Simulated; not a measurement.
Reactions of `[CH3][AlH][O][SiH2][SiH3]`.

Isolated molecules relaxed with PBE0-D4/def2-TZVP; ΔE leaves out vibrations. CCSD(T)/CBS is the MP2 limit (def2-TZVPP, def2-QZVPP) plus CCSD(T) − MP2 in def2-TZVPP, frozen cores. This one scheme is used for every species. DFT in def2-TZVPP. B3LYP here is the variant with VWN-RPA as its local correlation; programs differ in this. For Br outer-core shells are correlated without core-valence functions, which leaves a few kJ/mol of doubt a bond. Scalar relativity is left out up to krypton. One conformer a species, not always the lowest.

```tsv
reaction	B3LYP-D4 (kJ/mol)
`[CH3][AlH][O][SiH2][SiH3]` + HBr → `[SiH3][SiH2]Br` + `[CH3][AlH][OH]`	16
`[CH3][AlH][O][SiH2][SiH3]` + `N[SiH2]F` → `F[SiH2]N[SiH2][SiH3]` + `[CH3][AlH][OH]`	57
`[CH3][AlH][O][SiH2][SiH3]` + `C[O][Zn][OH]` → `C[O][Zn][O][SiH3]` + `[CH3][AlH][O][SiH3]`	-107
`[CH3][AlH][O][SiH2][SiH3]` + `FCS` → `[CH3][AlH][S]CF` + `O[SiH2][SiH3]`	58
`[CH3][AlH][O][SiH2][SiH3]` + `C[NH][AlH][F]` → `C[N]([SiH3])[AlH][F]` + `[CH3][AlH][O][SiH3]`	-49
`[CH3][AlH][O][SiH2][SiH3]` + H₂S → `[SiH3][SiH2]S` + `[CH3][AlH][OH]`	52
`[CH3][AlH][O][SiH2][SiH3]` + CH₃SH → `[CH3][AlH][S]C` + `O[SiH2][SiH3]`	59
```

Q: Give the CCSD(T)/CBS values in the same order. (An estimate is asked.)

A: the program gave: 9, 54, -112, 52, -54, 47, 54 kJ/mol.

Largest T1 diagnostic: 0.017, for `C[O][Zn][OH]`.

Wall-clock times of runs on species here: PBE0-D4/def2-TZVP vibrational analysis (14 runs), 2.9 s to 4.1 min each. They ran on 2 to 4 threads of various AMD EPYC, Arm Neoverse and Intel Xeon processors (where recorded), plus one NVIDIA H100 GPU for one of the runs. Some shared hosts and GPUs; development build.
